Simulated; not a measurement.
Results of a calculation; reference values are marked as such.
All-electron atom: the dubnium ion Db2+ in [Rn] 5f14 6d2 6f1 (not the ground configuration).

Level of theory: scalar-relativistic Kohn-Sham, XLYP, spin-polarised, spherical densities, finite nucleus; open shells are filled with parallel spins first (spin-orbit coupling, left out, can overturn this in heavy ions); Fermi nuclear charge, rms radius 5.96 fm (estimated from 0.836 A^(1/3) + 0.57 fm) (a radial shooting solver on a logarithmic mesh with Libxc functionals).

Energy parts (eV):
| part | energy |
|---|---|
| total | -1073488.92 |
| kinetic | 1351178.85 |
| electron-nucleus | -2796458.23 |
| Hartree | 388275.20 |
| exchange-correlation | -16484.76 |

Orbitals (lengths in bohr, moments of r in powers of bohr; r(max) is where P^2 peaks):
orbital  occ.  eigenvalue (eV)    r(max)
1s up       1        -161670.9  0.006213
1s down     1        -161670.9  0.006213
2s up       1        -31925.06   0.03880
2s down     1        -31925.01   0.03880
2p up       3        -25027.70   0.03476
2p down     3        -25027.66   0.03476
3s up       1        -8406.723    0.1111
3s down     1        -8406.711    0.1111
3p up       3        -6546.162    0.1176
3p down     3        -6546.150    0.1176
3d up       5        -5255.426   0.09688
3d down     5        -5255.398   0.09688
4s up       1        -2320.277    0.2463
4s down     1        -2320.243    0.2463
4p up       3        -1716.273    0.2703
4p down     3        -1716.243    0.2703
4d up       5        -1224.379    0.2727
4d down     5        -1224.342    0.2727
4f up       7        -743.3457    0.2315
4f down     7        -743.3112    0.2315
5s up       1        -572.1871    0.4961
5s down     1        -572.1001    0.4961
5p up       3        -375.3360    0.5604
5p down     3        -375.2622    0.5604
5d up       5        -202.5004    0.6208
5d down     5        -202.4295    0.6208
5f up       7         -44.7935    0.7217
5f down     7         -44.5488    0.7214
6s up       1        -105.2439     1.022
6s down     1        -104.7843     1.020
6p up       3         -58.2791     1.249
6p down     3         -57.3776     1.244
6d up       2         -22.3367     1.738
6d down     0         -21.2379     1.734
6f up       1          -6.4170     4.584

The highest occupied level is 6f up at -6.417 eV. The configuration is held as typed, so some empty levels lie below it. The electron density at the nucleus is 2.138e+07 e/bohr^3 (large components only).

The run behind this needed 0.41 s of wall time on one thread (processor not recorded).
